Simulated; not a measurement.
All-electron atom: Th II in [Rn] 5f0.5 6d1 7s1.5 (fractional occupations, a model configuration). Calculated with a radial shooting solver on a logarithmic mesh with Libxc functionals: Dirac Kohn-Sham, PBEsol, spin-unpolarised, spherical densities, finite nucleus; open shells fill j = l - 1/2 first; Fermi nuclear charge, rms radius 5.7848 fm. Some entries of the table are withheld. Estimate them.

| orbital | occ. | eigenvalue (eV) | <r^2> (bohr^2) | <1/r> (bohr^-1) |
|---|---|---|---|---|
| 1s1/2 | 2 | -109633.3 | 0.0002789 | 117.8 |
| 2s1/2 | 2 | -20313.48 | 0.004122 | 29.65 |
| 2p1/2 | 2 | -19593.57 | (1) | 29.63 |
| 2p3/2 | 4 | -16162.78 | (2) | 22.21 |
| 3s1/2 | 2 | -5093.087 | 0.02666 | 10.81 |
| 3p1/2 | 2 | (3) | 0.02398 | 10.73 |
| 3p3/2 | 4 | (4) | 0.03014 | 8.774 |
| 3d3/2 | 4 | -3439.447 | 0.02268 | 8.678 |
| 3d5/2 | 6 | -3278.127 | 0.02433 | 8.274 |
| 4s1/2 | 2 | -1282.810 | 0.1244 | 4.631 |
| 4p1/2 | 2 | (5) | 0.1244 | 4.524 |
| 4p3/2 | 4 | (6) | 0.1526 | 3.849 |
| 4d3/2 | 4 | -690.5831 | 0.1531 | 3.667 |
| 4d5/2 | 6 | -653.0997 | 0.1622 | 3.525 |
| 4f5/2 | 6 | -337.3589 | 0.1589 | 3.248 |
| 4f7/2 | 8 | -327.8032 | 0.1636 | 3.195 |
| 5s1/2 | 2 | -285.6983 | (7) | 2.036 |
| 5p1/2 | 2 | -228.8145 | 0.5968 | 1.924 |
| 5p3/2 | 4 | -182.3487 | 0.7337 | 1.677 |
| 5d3/2 | 4 | -98.8504 | 0.9525 | 1.450 |
| 5d5/2 | 6 | -92.0349 | 1.013 | 1.398 |
| 6s1/2 | 2 | -50.7655 | 2.666 | 0.8589 |
| 6p1/2 | 2 | -34.4991 | 3.358 | (8) |
| 6p3/2 | 4 | -26.7887 | 4.298 | (9) |
| 7s1/2 | 1.5 | -9.4869 | 16.19 | 0.3310 |
| 5f5/2 | 0.5 | -9.1132 | 3.240 | (10) |
| 6d3/2 | 1 | -8.8650 | 9.728 | 0.4392 |
| 5f7/2 | 0 | -8.4880 | 3.453 | (11) |
| 6d5/2 | 0 | -8.2987 | 10.57 | 0.4200 |

Answer. 
(1) 2p1/2 <r^2> (bohr^2): 0.002850
(2) 2p3/2 <r^2> (bohr^2): 0.004018
(3) 3p1/2 eigenvalue (eV): -4761.681
(4) 3p3/2 eigenvalue (eV): -3976.013
(5) 4p1/2 eigenvalue (eV): -1133.786
(6) 4p3/2 eigenvalue (eV): -931.2146
(7) 5s1/2 <r^2> (bohr^2): 0.5455
(8) 6p1/2 <1/r> (bohr^-1): 0.7597
(9) 6p3/2 <1/r> (bohr^-1): 0.6594
(10) 5f5/2 <1/r> (bohr^-1): 0.8363
(11) 5f7/2 <1/r> (bohr^-1): 0.8136

The run behind this took 0.23 s of wall time on one thread of Intel Xeon Platinum 8375C. The host was shared with other jobs, which can slow a run.
